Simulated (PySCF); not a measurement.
A series of related molecules.

All values: PBE0/pcSseg-1 (PySCF) at GFN2-xTB geometries, gas phase, one conformer each.

(1) Rank by the highest Hirshfeld charge on any atom, lowest value first.
A. `O[SiH2]C([SiH3])[SiH3]`
B. `COCO[SiH2]C([SiH3])[SiH3]`
C. `[SiH3]C([SiH3])[Si@@H](C)OC`

(2) Rank by the lowest IAO charge on any atom, highest value first.
A. `[SiH2]([SiH3])[C@H]([SiH2]OC)[SiH3]`
B. `O[SiH2]C([SiH3])[SiH3]`
C. `CO[Si@H](C)C([SiH3])[SiH3]`

Answers

(1) B (+0.376 e), A (+0.387 e), C (+0.410 e).

(2) A (-0.924 e), C (-0.940 e), B (-0.957 e).

All values together:

```
                           SMILES      formula  μ (D)  HOMO (eV)  LUMO (eV)  lowest IAO charge (e)  highest IAO charge (e)  lowest Hirshfeld charge (e)  highest Hirshfeld charge (e)
       CO[Si@H](C)C([SiH3])[SiH3]    C3H14OSi3   1.60      -7.96       0.53             -0.940 (C)             +1.135 (Si)                   -0.279 (C)                   +0.410 (Si)
CO[Si@H](C([SiH3])[SiH3])C(F)(F)F  C3H11F3OSi3   2.38      -8.54       0.05             -0.940 (C)             +1.112 (Si)                   -0.278 (C)                   +0.394 (Si)
CO[SiH2][C@H]([SiH3])[SiH2][SiH3]    C2H14OSi4   1.73      -8.10      -0.17             -0.924 (C)             +0.995 (Si)                   -0.279 (C)                   +0.384 (Si)
        COCO[SiH2]C([SiH3])[SiH3]   C3H14O2Si3   1.54      -8.11       0.27             -0.940 (C)             +0.985 (Si)                   -0.279 (C)                   +0.376 (Si)
           O[SiH2]C([SiH3])[SiH3]     CH10OSi3   1.80      -8.36       0.16             -0.957 (C)             +1.008 (Si)                   -0.306 (O)                   +0.387 (Si)
```

Conformers: `[CH3:1][O:2][Si@H:3]([CH3:4])[CH:5]([SiH3:6])[SiH3:7]` with C1–O2–Si3–C4 -51°, O2–Si3–C5–Si6 178°; `[CH3:1][O:2][Si@H:3]([CH:4]([SiH3:5])[SiH3:6])[C:7]([F:8])([F:9])[F:10]` with C1–O2–Si3–C4 163°, O2–Si3–C4–Si5 -64°; `[CH3:1][O:2][SiH2:3][C@H:4]([SiH3:5])[SiH2:6][SiH3:7]` with C1–O2–Si3–C4 177°, O2–Si3–C4–Si5 174°, Si3–C4–Si6–Si7 -59°; `[CH3:1][O:2][CH2:3][O:4][SiH2:5][CH:6]([SiH3:7])[SiH3:8]` with C1–O2–C3–O4 -69°, O2–C3–O4–Si5 -50°, C3–O4–Si5–C6 -177°, O4–Si5–C6–Si7 -178°; `[OH:1][SiH2:2][CH:3]([SiH3:4])[SiH3:5]` with H–O1–Si2–C3 54°, O1–Si2–C3–Si4 48°.

Cost: 5 timed runs behind this (PBE0/pcSseg-1 NMR shielding; inputs of 15 to 22 atoms) needed 40 s to 2.3 min of wall time each (median 1.7 min), on one thread of Arm Neoverse N1. The hosts were shared, so the times are rough.
